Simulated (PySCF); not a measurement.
A series of related compounds: SMILES C=Cc1oc2ccccc2p1, C₉H₇OP; `CC1=PC2=CC=CC=C2O1`, C₈H₇OP; SMILES Fc1oc2ccccc2p1, C₇H₄FOP; SMILES CC(=O)c1oc2ccccc2p1, C₉H₇O₂P; `InChI=1S/C7H4ClOP/c8-7-9-5-3-1-2-4-6(5)10-7/h1-4H`; `c1c2oc(SC)pc2ccc1`, C₈H₇OPS; `c12c(oc(C=O)p1)cccc2`, C₈H₅O₂P; SMILES p1c(C#C)oc2ccccc21, C₉H₅OP; SMILES COc1oc2ccccc2p1, C₈H₇O₂P; SMILES c1ccc2pcoc2c1, C₇H₅OP; `CCc1oc2ccccc2p1`, C₉H₉OP.

All values are calculated (PySCF 2.14): NMR shieldings at PBE0/pcSseg-1/GIAO, geometry: GFN2-xTB. No solvent model, non-relativistic Hamiltonian, rapidly exchanging positions averaged, a single conformation.

Chemical shifts δ = σref − σ; H3PO4 for ³¹P, all at this level.

How does the ³¹P shift change along the series?

Answers


```json
{"compound": "C=Cc1oc2ccccc2p1", "change": "H replaced by vinyl", "δ (ppm)": "129.8", "HOMO–LUMO gap (eV)": "4.33"}
{"compound": "Cc1oc2ccccc2p1", "change": "H replaced by CH3", "δ (ppm)": "105.3", "HOMO–LUMO gap (eV)": "5.18"}
{"compound": "Fc1oc2ccccc2p1", "change": "H replaced by F", "δ (ppm)": "5.6", "HOMO–LUMO gap (eV)": "5.41"}
{"compound": "CC(=O)c1oc2ccccc2p1", "change": "H replaced by COCH3", "δ (ppm)": "176.6", "HOMO–LUMO gap (eV)": "4.36"}
{"compound": "Clc1oc2ccccc2p1", "change": "H replaced by Cl", "δ (ppm)": "102.9", "HOMO–LUMO gap (eV)": "5.08"}
{"compound": "CSc1oc2ccccc2p1", "change": "H replaced by SCH3", "δ (ppm)": "82.6", "HOMO–LUMO gap (eV)": "4.85"}
{"compound": "O=Cc1oc2ccccc2p1", "change": "H replaced by CHO", "δ (ppm)": "182.2", "HOMO–LUMO gap (eV)": "4.24"}
{"compound": "C#Cc1oc2ccccc2p1", "change": "H replaced by ethynyl", "δ (ppm)": "166.0", "HOMO–LUMO gap (eV)": "4.46"}
{"compound": "COc1oc2ccccc2p1", "change": "H replaced by OCH3", "δ (ppm)": "3.5", "HOMO–LUMO gap (eV)": "5.17"}
{"compound": "c1ccc2pcoc2c1", "change": "base", "δ (ppm)": "118.7", "HOMO–LUMO gap (eV)": "5.33"}
{"compound": "CCc1oc2ccccc2p1", "change": "H replaced by C2H5", "δ (ppm)": "96.1", "HOMO–LUMO gap (eV)": "5.27"}
```

Cost: 11 timed runs behind this (PBE0/pcSseg-1 NMR shielding; inputs of 14 to 20 atoms) took 25 s to 2.9 min of wall time each (median 71 s), on one thread of various Arm Neoverse processors (where recorded). Some hosts were shared, so the times are rough.
